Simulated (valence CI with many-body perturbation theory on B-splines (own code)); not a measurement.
## Forbidden lines of Rn3+

Computed by configuration interaction combined with many-body perturbation theory (CI+MBPT): five valence electrons over a frozen Dirac-Fock core [Xe] 4f14 5d10, radial functions for each j: 9 s, 9 p, 8 d, 6 f, 3 g, 1 h, with the one-electron correlation potential Σ1, the two-electron term Σ2, the three-electron term Σ3, Breit, model QED; selected CI, second order for the rest, scaled by the run's own slope (own B-spline code, finite nucleus).

No measured spectrum was set against this ion. As an estimate, levels hold to about 250 cm⁻¹ or 0.2 % of their energy and the worst to 1 %, as in measured heavy ions of charge 2 to 7; those with d or f electrons hold less well. Core correlation moves these levels by up to 12000 cm⁻¹, and in measured spectra 5 to 20 % of such shifts remained as error; rates that hang on mixing are uncertain with them. Among the levels kept, up to 850 cm⁻¹ of a level comes from second order outside the variational space, and about a tenth of that is noise between levels of different J, which matters for small intervals.

Lines 1 to 20 of 20 in falling wavelength, among levels below 24.724 eV, chosen from the decays that carry over 1 % of a level's rate. Wavelengths and rates use the calculated energies, so an error of 300 cm⁻¹ moves a line at 27690 Å by 8.3 % and its rate by three times that or more. Electric multipoles are in the length gauge, E1 and E2 with the static RPA response of the core. S is in atomic units (e²a₀⁴ for E2 and M2, e²a₀⁶ for E3), for M1 in squared Bohr magnetons. Weak lines are less certain than strong ones. Lines between different terms over intervals too small for the method are left out, as are lines whose strength nearly cancels. The highest levels of a list are the least certain.

Levels are named by their leading jj configuration (3d3/2^4 stands for four electrons in 3d with j = 3/2), which in mixed levels can hold well under half, so a name can repeat and another be missing. Letters in brackets count levels of one name in rising energy.

| λ vac (Å) | Upper | Lower | Type | A (s⁻¹) | S (a.u.) |
| --- | --- | --- | --- | --- | --- |
| 27690 | (6s^2 6p1/2 6p3/2 6d5/2) J=9/2 | (6s^2 6p1/2 6p3/2 6d3/2) J=7/2 | M1 | 1.75e-01 | 1.38e+00 |
| 16970 | (6s^2 6p1/2 6p3/2 6d5/2) J=9/2 | (6s^2 6p1/2 6p3/2 6d5/2) J=7/2 [a] | M1 | 2.80e+00 | 5.07e+00 |
| 14870 | (6s^2 6p1/2 6p3/2^2) J=5/2 | (6s^2 6p1/2 6p3/2^2) J=3/2 | M1 | 1.67e+00 | 1.22e+00 |
| 3661 | (6s^2 6p1/2 6p3/2 6d5/2) J=9/2 | (6s^2 6p1/2^2 6d5/2) J=5/2 [b] | E2 | 1.83e+00 | 1.08e+01 |
| 3293 | (6s^2 6p1/2 6p3/2^2) J=3/2 | (6s^2 6p1/2^2 6p3/2) J=3/2 | M1 | 6.03e+02 | 3.19e+00 |
| 3191 | (6s^2 6p3/2^3) J=3/2 | (6s^2 6p1/2 6p3/2^2) J=1/2 | M1 | 1.61e+02 | 7.74e-01 |
| 2696 | (6s^2 6p1/2 6p3/2^2) J=5/2 | (6s^2 6p1/2^2 6p3/2) J=3/2 | M1 | 1.15e+02 | 5.03e-01 |
| 2696 | (6s^2 6p1/2 6p3/2^2) J=5/2 | (6s^2 6p1/2^2 6p3/2) J=3/2 | E2 | 3.31e+01 | 2.53e+01 |
| 2688 | (6s^2 6p3/2^2 6d5/2) J=9/2 | (6s^2 6p1/2 6p3/2 6d5/2) J=9/2 | M1 | 4.15e+02 | 2.99e+00 |
| 2620 | (6s^2 6p1/2 6p3/2 6d5/2) J=9/2 | (6s^2 6p1/2^2 6d5/2) J=5/2 [a] | E2 | 7.24e+00 | 7.98e+00 |
| 2423 | (6s^2 6p3/2^3) J=3/2 | (6s^2 6p1/2 6p3/2^2) J=5/2 | M1 | 3.08e+02 | 6.49e-01 |
| 2423 | (6s^2 6p3/2^3) J=3/2 | (6s^2 6p1/2 6p3/2^2) J=5/2 | E2 | 1.29e+02 | 3.85e+01 |
| 2320 | (6s^2 6p3/2^2 6d5/2) J=9/2 | (6s^2 6p1/2 6p3/2 6d5/2) J=7/2 [a] | M1 | 4.40e+02 | 2.04e+00 |
| 2127 | (6s^2 6p1/2 6p3/2^2) J=1/2 | (6s^2 6p1/2^2 6p3/2) J=3/2 | M1 | 6.90e+02 | 4.92e-01 |
| 2127 | (6s^2 6p1/2 6p3/2^2) J=1/2 | (6s^2 6p1/2^2 6p3/2) J=3/2 | E2 | 6.77e+01 | 5.26e+00 |
| 2084 | (6s^2 6p3/2^3) J=3/2 | (6s^2 6p1/2 6p3/2^2) J=3/2 | M1 | 1.44e+03 | 1.93e+00 |
| 2084 | (6s^2 6p3/2^3) J=3/2 | (6s^2 6p1/2 6p3/2^2) J=3/2 | E2 | 4.30e+01 | 6.03e+00 |
| 1276 | (6s^2 6p3/2^3) J=3/2 | (6s^2 6p1/2^2 6p3/2) J=3/2 | M1 | 2.44e+01 | 7.51e-03 |
| 811.5 | (6s^2 6p1/2 6p3/2 6d5/2) J=9/2 | (6s^2 6p1/2 6p3/2^2) J=5/2 | M2 | 1.15e+00 | 3.61e-03 |
| 623.8 | (6s^2 6p1/2 6p3/2 6d5/2) J=9/2 | (6s^2 6p1/2^2 6p3/2) J=3/2 | E3 | 3.52e-01 | 4.12e+02 |

Time and hardware: the calculation behind this needed 15 min of wall time on one thread of Intel Xeon at 2.3 GHz. The host was shared, so the time is rough.
